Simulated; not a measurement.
The numbers below are computed, except where a source is named.
Fr4+, configuration [Hg] 6p3. Code: a radial shooting solver on a logarithmic mesh with Libxc functionals. Model: scalar-relativistic Kohn-Sham, PBE, spin-unpolarised, spherical densities, point nucleus.

Unscreened Slater integrals over Kohn-Sham orbitals (eV). Empty in this configuration: 6d.

integral,value
"F0(6p,6p)",12.174
"F2(6p,6p)",6.7256
"F0(6p,6s)",13.152
"G1(6p,6s)",8.3603
"F0(6p,5d)",14.721
"F2(6p,5d)",5.0630
"G1(6p,5d)",1.6786
"G3(6p,5d)",1.5573
"F0(6p,5p)",15.106
"F2(6p,5p)",4.2305
"G0(6p,5p)",0.74706
"G2(6p,5p)",1.0298
"F0(6p,6d)",10.105
"F2(6p,6d)",5.0227
"G1(6p,6d)",5.4152
"G3(6p,6d)",3.4678
"F0(6s,6s)",14.559
"F0(6s,5d)",17.059
"G2(6s,5d)",3.2319
"F0(6s,5p)",17.641
"G1(6s,5p)",1.5325
"F0(6s,6d)",10.545
"G2(6s,6d)",2.7669
"F0(5d,5d)",23.864
"F2(5d,5d)",12.651
"F4(5d,5d)",8.5674
"F0(5d,5p)",25.957
"F2(5d,5p)",13.468
"G1(5d,5p)",16.669
"G3(5d,5p)",10.474
"F0(5d,6d)",11.292
"F2(5d,6d)",2.7965
"F4(5d,6d)",1.2614
"G0(5d,6d)",0.57089
"G2(5d,6d)",0.75030
"G4(5d,6d)",0.63858
"F0(5p,5p)",28.868
"F2(5p,5p)",15.607
"F0(5p,6d)",11.509
"F2(5p,6d)",2.3495
"G1(5p,6d)",0.98163
"G3(5p,6d)",0.74096
"F0(6d,6d)",8.9725
"F2(6d,6d)",4.9179
"F4(6d,6d)",3.3588

Derived for the open shells (J is the average intra-shell exchange parameter used in DFT+U). 6p: J = F2/5 = 1.345 eV.

Cost: the run behind this needed 0.25 s (wall time) on one thread of Arm Neoverse N1. The host was shared with other jobs.
